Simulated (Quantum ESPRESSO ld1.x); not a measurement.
Values are calculated unless marked as measured or tabulated.
Tb XIX, 47 electrons, occupied as [Kr] 4d10 4f1 (the NIST ground configuration).

Code: ld1.x of Quantum ESPRESSO 7.5. Model: scalar-relativistic Kohn-Sham, PBE, spin-unpolarised, spherical densities, point nucleus.

Energy parts (hartree):
| part | energy |
|---|---|
| total | -11598.046 |
| kinetic | 12493.042 |
| electron-nucleus | -27554.952 |
| Hartree | 3703.350 |
| exchange-correlation | -239.486 |

Orbitals (lengths in bohr, moments of r in powers of bohr):
| orbital | occ. | eigenvalue (hartree) | <1/r> | <r^2> |
|---|---|---|---|---|
| 1s | 2 | -1922.20 | 73.12 | 0.0006314 |
| 2s | 2 | -332.283 | 16.97 | 0.009891 |
| 2p | 6 | -297.044 | 15.80 | 0.007991 |
| 3s | 2 | -86.5635 | 6.244 | 0.06530 |
| 3p | 6 | -75.6962 | 5.862 | 0.06548 |
| 3d | 10 | -61.5528 | 5.558 | 0.05486 |
| 4s | 2 | -29.4219 | 2.724 | 0.3094 |
| 4p | 6 | -25.7021 | 2.532 | 0.3400 |
| 4d | 10 | -20.5991 | 2.304 | 0.3759 |
| 4f | 1 | -14.9566 | 2.010 | 0.4018 |

The highest occupied level is 4f at -406.99 eV. For comparison, the ionisation energy in NIST's Atomic Spectra Database is 427 eV (theoretical). In exact Kohn-Sham theory the highest level is minus the ionisation energy, but local and semilocal functionals leave it too shallow, through self-interaction and a potential that decays too fast; potentials with the right tail come closer.

Beside tabulated values, note that spin-unpolarised runs miss the spin-polarisation part of the exchange energy of open shells.

Cost: the calculation behind this took 0.71 s of wall time on one thread of Intel Xeon at 2.6 GHz. The host was shared, so the time is rough.
